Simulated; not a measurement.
The structure below was handed to an optimiser as a first guess. Ge2O4, start arrangement: octahedron, atoms in the order O-Ge-O-O-Ge-O.

```xyz
6

O      0.0000     0.0000     1.2369
Ge     1.2318     0.0000     0.0000
O      0.0000     1.2318     0.0000
O     -1.2318     0.0000     0.0000
Ge     0.0000    -1.2318     0.0000
O      0.0000     0.0000    -1.2369
```
Charge 0, spin multiplicity 1.

### Question
What does the optimisation end at, by B3LYP (VWN5)-D3(BJ)/def2-TZVP, restricted as run?

### Answer
After 13 energy evaluations the energy has fallen by 1988.6 kJ/mol and the atoms rearrange to a network that is three-dimensional, 8 bonds (2 Ge with 4 neighbours, 4 O with 2 neighbours). Against the start: Newly counted as bonds: O3–O4 (1.74 → 1.40 Å). The end point (C2v): minimum.

Final geometry:
```xyz
6

O      0.7039    -0.7029     1.2530
Ge     1.1850     0.5526     0.0002
O     -0.5266     1.5151    -0.0002
O     -1.5159     0.5243    -0.0003
Ge    -0.5508    -1.1860     0.0000
O      0.7044    -0.7032    -1.2526
```

Another start of this set ends 7.17 kJ/mol lower at this level (three-dimensional, 6 bonds (2 Ge with 2 neighbours, 4 O with 2 neighbours); Cs). The multiplicity was held at 1; other spin states were not compared, and one may lie lower. Bonds are judged by distance (1.2 times the sum of covalent radii, 1.32 for bridging hydrogen, 1.5 where pieces are held stiffly; atoms across a flat four-ring of two O, N, S or halogen bridges, and doubly bridged s-block atoms, are not joined).
